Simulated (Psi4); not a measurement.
Here is a job for Psi4.
```
memory 2 GB

molecule {
-1 1
C     0.01018319   -0.00657116    0.53245374
F    -0.01807559    1.27792011   -0.10226750
F     1.11097537   -0.62281319   -0.14731810
F    -1.76561164   -1.03721913   -0.48808594
}

set {
  basis def2-tzvp
}

energy('tpss')
print_variables()
```

Task: Give the number of basis functions at the level TPSS/def2-TZVP (Psi4 1.11).

Result: 124

Task: Estimate the nuclear repulsion energy that TPSS/def2-TZVP returns for this input.

Result: 101.0247 Eh

Task: Predict the total energy from TPSS/def2-TZVP.

Result: -337.751121 Ha

A gas-phase anion may not be bound at this level; its values then depend on the basis.
